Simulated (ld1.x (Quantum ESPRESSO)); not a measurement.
# LDA (PZ) TM dataset for europium (Eu), scalar-relativistic all-electron reference.

Input for ld1.x (Quantum ESPRESSO) 7.5:

```
&input
   title='Eu', zed=63., rel=1, dft='PZ', iswitch=3,
   config='[Xe] 4f7 5d0 6s1 6p0',
   nld=4, rlderiv=3.70, eminld=-6.0, emaxld=5.0, deld=0.02
 /
 &inputp
   pseudotype=2, tm=.true., lloc=-1, rcloc=1.60,
   nlcc=.false.,
   file_pseudopw='Eu.UPF', file_wfcaegen='ae.wfc', file_wfcncgen='nc.wfc', file_beta='beta', file_chi='chi'
 /
4
5S  1  0   2.00   0.00  1.30  1.30  0.0
5P  2  1   6.00   0.00  2.50  2.50  0.0
5D  3  2   0.00   0.00  3.40  3.40  0.0
4F  4  3   7.00   0.00  1.35  1.35  0.0
 &test
   configts(1)='4f7 5s2 5p6 5d0 6s1 6p0'
 /
```

Command:

```bash
ld1.x < Eu.in > Eu.out
```

The program printed (shortened: banner, matrices, multipoles, cross overlaps and the repeated all-electron block are left out):

```
Program LD1 v.7.5
     --------------------------- All-electron run ----------------------------

     Eu
     scalar relativistic calculation

     atomic number is 63.00
     dft =PZ   lsd =0 sic =0 latt =0  beta=0.20 tr2=1.0E-14
     Exchange-correlation= PZ
                           (   1   1   0   0   0   0   0)
     mesh =1261 r(mesh) = 100.16965 a.u. xmin = -7.00 dx = 0.01250
     1 Ry =  13.60569312 eV, c = 137.03599908

     n l     nl                  e(Ry)          e(Ha)          e(eV)
     1 0     1S 1( 2.00)     -3552.2945     -1776.1472    -48331.4287
     2 0     2S 1( 2.00)      -583.7962      -291.8981     -7942.9519
     2 1     2P 1( 6.00)      -520.4165      -260.2082     -7080.6268
     3 0     3S 1( 2.00)      -128.7837       -64.3919     -1752.1919
     3 1     3P 1( 6.00)      -109.0600       -54.5300     -1483.8364
     4 0     4S 1( 2.00)       -25.8959       -12.9480      -352.3321
     4 1     4P 1( 6.00)       -19.4041        -9.7021      -264.0065
     3 2     3D 1(10.00)       -82.6333       -41.3167     -1124.2839
     5 0     5S 1( 2.00)        -3.7571        -1.8786       -51.1184
     5 1     5P 1( 6.00)        -2.2180        -1.1090       -30.1776
     4 2     4D 1(10.00)       -10.3598        -5.1799      -140.9520
     4 3     4F 1( 7.00)        -0.6748        -0.3374        -9.1812
     5 2     5D 1( 0.00)        -0.5420        -0.2710        -7.3745
     6 0     6S 1( 1.00)        -0.6462        -0.3231        -8.7923
     6 1     6P 1( 0.00)        -0.4029        -0.2015        -5.4823

     final scf error:  4.2E-16 reached in  35 iterations

     Etot =  -21672.907561 Ry,  -10836.453780 Ha, -294874.929352 eV

     Ekin =   23215.124047 Ry,   11607.562023 Ha,  315857.853593 eV
     Encl =  -52814.382136 Ry,  -26407.191068 Ha, -718576.275829 eV
     Eh   =    8395.251892 Ry,    4197.625946 Ha,  114223.220929 eV
     Exc  =    -468.901363 Ry,    -234.450681 Ha,   -6379.728045 eV

     normalization and overlap integrals

     s(1S/1S) =  1.000000  <r> =   0.0223  <r2> =    0.0007  r(max) =   0.0142
     s(2S/2S) =  1.000000  <r> =   0.0952  <r2> =    0.0107  r(max) =   0.0806
     s(2P/2P) =  1.000000  <r> =   0.0839  <r2> =    0.0086  r(max) =   0.0652
     s(3S/3S) =  1.000000  <r> =   0.2498  <r2> =    0.0713  r(max) =   0.2304
     s(3P/3P) =  1.000000  <r> =   0.2482  <r2> =    0.0714  r(max) =   0.2247
     s(4S/4S) =  1.000000  <r> =   0.5663  <r2> =    0.3621  r(max) =   0.5256
     s(4P/4P) =  1.000000  <r> =   0.5998  <r2> =    0.4093  r(max) =   0.5526
     s(3D/3D) =  1.000000  <r> =   0.2260  <r2> =    0.0601  r(max) =   0.1839
     s(5S/5S) =  1.000000  <r> =   1.3792  <r2> =    2.1427  r(max) =   1.2298
     s(5P/5P) =  1.000000  <r> =   1.6272  <r2> =    3.0143  r(max) =   1.3936
     s(4D/4D) =  1.000000  <r> =   0.6546  <r2> =    0.4976  r(max) =   0.5737
     s(4F/4F) =  1.000000  <r> =   0.9664  <r2> =    1.2895  r(max) =   0.5882
     s(5D/5D) =  1.000000  <r> =   2.8046  <r2> =    9.4119  r(max) =   2.1051
     s(6S/6S) =  1.000000  <r> =   3.8088  <r2> =   16.2921  r(max) =   3.3430
     s(6P/6P) =  1.000000  <r> =   4.8481  <r2> =   26.4102  r(max) =   4.2925

     ------------------------ End of All-electron run ------------------------

     --------------------- Generating NC pseudopotential ---------------------

      Generating local potential from pseudized AE potential:
      Matching radius rcloc =   1.6000

      Local pseudo, rcloc= 1.619 Estimated cut-off energy=     9.33 Ry

      Wfc   5S  rcut= 1.293  Using Troullier-Martins method

      Wfc   5P  rcut= 2.477  Using Troullier-Martins method

      Wfc   5D  rcut= 3.428  Using Troullier-Martins method

      Wfc   4F  rcut= 1.359  Using Troullier-Martins method

     ------------------- End of pseudopotential generation -------------------

     Computing logarithmic derivative in   3.71781
     Computing logarithmic derivative in   3.71781
     Computing the partial wave expansion
     R is outside the sphere for l=    0 j= 0.00
     R is outside the sphere for l=    1 j= 0.00
     R is outside the sphere for l=    2 j= 0.00
     R is outside the sphere for l=    3 j= 0.00

     ---------------------- Testing the pseudopotential ----------------------

     Eu
     scalar relativistic calculation

     atomic number is 63.00   valence charge is 17.00
     dft =PZ   lsd =0 sic =0 latt =0  beta=0.20 tr2=1.0E-14
     mesh =1261 r(mesh) = 100.16965 xmin = -7.00 dx = 0.01250

     n l     nl             e AE (Ry)        e PS (Ry)    De AE-PS (Ry)
     4 3     4F   1( 7.00)       -0.67481       -0.67480       -0.00001
     1 0     5S   1( 2.00)       -3.75713       -3.75718        0.00004
     2 1     5P   1( 6.00)       -2.21801       -2.21802        0.00000
     3 2     5D   1( 0.00)       -0.54202       -0.54202        0.00000
     2 0     6S   1( 1.00)       -0.64622       -0.65869        0.01247  !
     3 1     6P   1( 0.00)       -0.40294       -0.40837        0.00543  !

     eps = 2.0E-15  iter = 13

     Etot =  -21672.907561 Ry,  -10836.453780 Ha, -294874.929352 eV
     Etotps =  -187.337483 Ry,     -93.668741 Ha,   -2548.856301 eV

     Ekin =     194.626749 Ry,      97.313375 Ha,    2648.031823 eV
     Encl =    -442.421710 Ry,    -221.210855 Ha,   -6019.454022 eV
     Ehrt =     167.430606 Ry,      83.715303 Ha,    2278.009451 eV
     Ecxc =     -20.147386 Ry,     -10.073693 Ha,    -274.119146 eV
     Epseu=     -86.825742 Ry,     -43.412871 Ha,   -1181.324406 eV

     ---------------------- End of pseudopotential test ----------------------
```

Generation and configuration tests took about 7.5 s on one core of a shared server CPU.

Transferability test of the new file with ld1.x, input:

```
&input
   title='Eu', zed=63., rel=1, dft='PZ', iswitch=2,
   config='[Xe] 4f7 5d0 6s1 6p0'
 /
 &test
   file_pseudo='Eu.UPF', nconf=10,
   configts(1)='4f7 5s2 5p6 5d0 6s1 6p0',
   configts(2)='4f7 5s2 5p6 5d0 6s2 6p0',
   configts(3)='4f7 5s2 5p6 5d0 6s0 6p0',
   configts(4)='4f6 5s2 5p6 5d0 6s0 6p0',
   configts(5)='4f7 5s2 5p6 5d0 6s1.5 6p0',
   configts(6)='4f6 5s2 5p6 5d1 6s2 6p0',
   configts(7)='4f7 5s2 5p5 5d0 6s2 6p0',
   configts(8)='4f5 5s2 5p6 5d0 6s0 6p0',
   configts(9)='4f7 5s2 5p6 5d0 6s1 6p0', lsdts(9)=1,
   configts(10)='4f7 5s2 5p6 5d0 6s2 6p0', lsdts(10)=1
 /
```

```bash
ld1.x < Eu.test.in > Eu.test.out
```

Pseudopotential blocks of its output, shortened (energy terms left out; the distinct warnings before each block abridged to one line each):

```
     ---------------------- Testing the pseudopotential ----------------------

     n l     nl             e AE (Ry)        e PS (Ry)    De AE-PS (Ry)
     4 3     4F   1( 7.00)       -0.67481       -0.67480       -0.00001
     1 0     5S   1( 2.00)       -3.75713       -3.75718        0.00004
     2 1     5P   1( 6.00)       -2.21801       -2.21802        0.00000
     3 2     5D   1( 0.00)       -0.54202       -0.54202        0.00000
     2 0     6S   1( 1.00)       -0.64622       -0.65869        0.01247  !
     3 1     6P   1( 0.00)       -0.40294       -0.40837        0.00543  !

     eps = 1.2E-15  iter = 12

     Etot =  -21672.907560 Ry,  -10836.453780 Ha, -294874.929340 eV
     Etotps =  -187.337483 Ry,     -93.668741 Ha,   -2548.856299 eV

     ---------------------- End of pseudopotential test ----------------------

          ---------------------- Testing the pseudopotential ----------------------

     n l     nl             e AE (Ry)        e PS (Ry)    De AE-PS (Ry)
     4 3     4F   1( 7.00)       -0.21424       -0.20666       -0.00758  !
     1 0     5S   1( 2.00)       -3.29180       -3.28516       -0.00664  !
     2 1     5P   1( 6.00)       -1.75442       -1.74823       -0.00619  !
     3 2     5D   1( 0.00)       -0.12609       -0.12228       -0.00381
     2 0     6S   1( 2.00)       -0.27704       -0.28343        0.00639  !
     3 1     6P   1( 0.00)       -0.09152       -0.09295        0.00143

     eps = 4.2E-15  iter = 19

     Etot =  -21673.365218 Ry,  -10836.682609 Ha, -294881.156096 eV
     Etotps =  -187.804515 Ry,     -93.902258 Ha,   -2555.210599 eV
     dEtot_ae =      -0.457658 Ry
     dEtot_ps =      -0.467032 Ry,   Delta E=       0.009374 Ry

     ---------------------- End of pseudopotential test ----------------------

          ---------------------- Testing the pseudopotential ----------------------

     n l     nl             e AE (Ry)        e PS (Ry)    De AE-PS (Ry)
     4 3     4F   1( 7.00)       -1.20853       -1.22283        0.01430  !
     1 0     5S   1( 2.00)       -4.29720       -4.30859        0.01139  !
     2 1     5P   1( 6.00)       -2.75356       -2.76385        0.01029  !
     3 2     5D   1( 0.00)       -1.01330       -1.02060        0.00730  !
     2 0     6S   1( 0.00)       -1.02729       -1.05151        0.02422  !
     3 1     6P   1( 0.00)       -0.71718       -0.73209        0.01491  !

     eps = 7.0E-15  iter =  8

     Etot =  -21672.066653 Ry,  -10836.033327 Ha, -294863.488227 eV
     Etotps =  -186.478995 Ry,     -93.239498 Ha,   -2537.175982 eV
     dEtot_ae =       0.840906 Ry
     dEtot_ps =       0.858487 Ry,   Delta E=      -0.017581 Ry

     ---------------------- End of pseudopotential test ----------------------

          ---------------------- Testing the pseudopotential ----------------------

     n l     nl             e AE (Ry)        e PS (Ry)    De AE-PS (Ry)
     4 3     4F   1( 6.00)       -2.45715       -2.45133       -0.00582  !
     1 0     5S   1( 2.00)       -5.37498       -5.37566        0.00067
     2 1     5P   1( 6.00)       -3.75899       -3.77119        0.01219  !
     3 2     5D   1( 0.00)       -1.82014       -1.81467       -0.00547  !
     2 0     6S   1( 0.00)       -1.63420       -1.69457        0.06037  !
     3 1     6P   1( 0.00)       -1.23720       -1.27644        0.03924  !

     eps = 3.8E-15  iter = 34

     Etot =  -21670.249947 Ry,  -10835.124974 Ha, -294838.770679 eV
     Etotps =  -184.658177 Ry,     -92.329088 Ha,   -2512.402483 eV
     dEtot_ae =       2.657613 Ry
     dEtot_ps =       2.679306 Ry,   Delta E=      -0.021693 Ry

     ---------------------- End of pseudopotential test ----------------------

          BEWARE! Errors in PS-KS equations
     ---------------------- Testing the pseudopotential ----------------------

     n l     nl             e AE (Ry)        e PS (Ry)    De AE-PS (Ry)
     4 3     4F   1( 7.00)       -0.43382       -0.42944       -0.00438
     1 0     5S   1( 2.00)       -3.51362       -3.50991       -0.00371
     2 1     5P   1( 6.00)       -1.97566       -1.97220       -0.00345
     3 2     5D   1( 0.00)       -0.32465       -0.32243       -0.00223
     2 0     6S   1( 1.50)       -0.45592       -0.46502        0.00910  !
     3 1     6P   1( 0.00)       -0.24089       -0.24403        0.00314

     eps = 6.0E-15  iter = 12

     Etot =  -21673.182616 Ry,  -10836.591308 Ha, -294878.671667 eV
     Etotps =  -187.617996 Ry,     -93.808998 Ha,   -2552.672884 eV
     dEtot_ae =      -0.275056 Ry
     dEtot_ps =      -0.280514 Ry,   Delta E=       0.005458 Ry

     ---------------------- End of pseudopotential test ----------------------

          ---------------------- Testing the pseudopotential ----------------------

     n l     nl             e AE (Ry)        e PS (Ry)    De AE-PS (Ry)
     4 3     4F   1( 6.00)       -0.62982       -0.59752       -0.03230  !
     1 0     5S   1( 2.00)       -3.55344       -3.53179       -0.02165  !
     2 1     5P   1( 6.00)       -1.96431       -1.95448       -0.00983  !
     3 2     5D   1( 1.00)       -0.20542       -0.19065       -0.01477  !
     2 0     6S   1( 2.00)       -0.30927       -0.32072        0.01144  !
     3 1     6P   1( 0.00)       -0.10266       -0.10524        0.00258

     eps = 8.0E-15  iter = 16

     Etot =  -21673.112636 Ry,  -10836.556318 Ha, -294877.719547 eV
     Etotps =  -187.563871 Ry,     -93.781936 Ha,   -2551.936470 eV
     dEtot_ae =      -0.205076 Ry
     dEtot_ps =      -0.226388 Ry,   Delta E=       0.021312 Ry

     ---------------------- End of pseudopotential test ----------------------

          ---------------------- Testing the pseudopotential ----------------------

     n l     nl             e AE (Ry)        e PS (Ry)    De AE-PS (Ry)
     4 3     4F   1( 7.00)       -1.02391       -1.00300       -0.02090  !
     1 0     5S   1( 2.00)       -4.09546       -4.07864       -0.01682  !
     2 1     5P   1( 5.00)       -2.52391       -2.50927       -0.01464  !
     3 2     5D   1( 0.00)       -0.73175       -0.71997       -0.01178  !
     2 0     6S   1( 2.00)       -0.75206       -0.76458        0.01252  !
     3 1     6P   1( 0.00)       -0.47199       -0.47732        0.00533  !

     eps = 2.0E-15  iter = 14

     Etot =  -21671.238142 Ry,  -10835.619071 Ha, -294852.215754 eV
     Etotps =  -185.685470 Ry,     -92.842735 Ha,   -2526.379524 eV
     dEtot_ae =       1.669418 Ry
     dEtot_ps =       1.652013 Ry,   Delta E=       0.017405 Ry

     ---------------------- End of pseudopotential test ----------------------

          ---------------------- Testing the pseudopotential ----------------------

     n l     nl             e AE (Ry)        e PS (Ry)    De AE-PS (Ry)
     4 3     4F   1( 5.00)       -3.90465       -3.83949       -0.06516  !
     1 0     5S   1( 2.00)       -6.56864       -6.54524       -0.02340  !
     2 1     5P   1( 6.00)       -4.87053       -4.88131        0.01078  !
     3 2     5D   1( 0.00)       -2.74124       -2.70701       -0.03424  !
     2 0     6S   1( 0.00)       -2.31982       -2.50720        0.18739  !
     3 1     6P   1( 0.00)       -1.84258       -1.93456        0.09198  !

     eps = 3.1E-15  iter = 23

     Etot =  -21667.080637 Ry,  -10833.540318 Ha, -294795.650016 eV
     Etotps =  -181.523603 Ry,     -90.761802 Ha,   -2469.754440 eV
     dEtot_ae =       5.826923 Ry
     dEtot_ps =       5.813879 Ry,   Delta E=       0.013043 Ry

     ---------------------- End of pseudopotential test ----------------------

          ---------------------- Testing the pseudopotential ----------------------

     n l     nl             e AE (Ry)        e PS (Ry)    De AE-PS (Ry)
     4 3     4F   1( 7.00)       -0.76951       -0.88457        0.11505  !
     1 0     5S   1( 1.00)       -3.82415       -3.84013        0.01598  !
     2 1     5P   1( 3.00)       -2.26999       -2.28308        0.01309  !
     3 2     5D   1( 0.00)       -0.57070       -0.56324       -0.00746  !
     2 0     6S   1( 1.00)       -0.67107       -0.68467        0.01361  !
     3 1     6P   1( 0.00)       -0.42132       -0.42770        0.00638  !
     4 3     4F   2( 0.00)       -0.44095       -0.13229       -0.30867  !
     1 0     5S   2( 1.00)       -3.60864       -3.49026       -0.11838  !
     2 1     5P   2( 3.00)       -2.10309       -2.01238       -0.09071  !
     3 2     5D   2( 0.00)       -0.47907       -0.47643       -0.00265
     2 0     6S   2( 0.00)       -0.59004       -0.58279       -0.00725  !
     3 1     6P   2( 0.00)       -0.35713       -0.35132       -0.00581  !

     eps = 2.7E-15  iter = 21

     Etot =  -21673.505307 Ry,  -10836.752653 Ha, -294883.062101 eV
     Etotps =  -188.912225 Ry,     -94.456112 Ha,   -2570.281760 eV
     dEtot_ae =      -0.597747 Ry
     dEtot_ps =      -1.574742 Ry,   Delta E=       0.976995 Ry

     ---------------------- End of pseudopotential test ----------------------

          ---------------------- Testing the pseudopotential ----------------------

     n l     nl             e AE (Ry)        e PS (Ry)    De AE-PS (Ry)
     4 3     4F   1( 7.00)       -0.30786       -0.42501        0.11715  !
     1 0     5S   1( 1.00)       -3.36060       -3.37963        0.01902  !
     2 1     5P   1( 3.00)       -1.80734       -1.82362        0.01628  !
     3 2     5D   1( 0.00)       -0.14252       -0.13893       -0.00359
     2 0     6S   1( 1.00)       -0.28406       -0.29621        0.01215  !
     3 1     6P   1( 0.00)       -0.09469       -0.09962        0.00492
     4 3     4F   2( 0.00)        0.00120        0.00036        0.00084
     1 0     5S   2( 1.00)       -3.14970       -3.03593       -0.11376  !
     2 1     5P   2( 3.00)       -1.64906       -1.56313       -0.08593  !
     3 2     5D   2( 0.00)       -0.09942       -0.09939       -0.00003
     2 0     6S   2( 1.00)       -0.26534       -0.26042       -0.00492
     3 1     6P   2( 0.00)       -0.08740       -0.08528       -0.00212

     eps = 6.8E-15  iter = 26

     Etot =  -21673.935401 Ry,  -10836.967700 Ha, -294888.913832 eV
     Etotps =  -189.335910 Ry,     -94.667955 Ha,   -2576.046288 eV
     dEtot_ae =      -1.027841 Ry
     dEtot_ps =      -1.998427 Ry,   Delta E=       0.970586 Ry

     ---------------------- End of pseudopotential test ----------------------
```
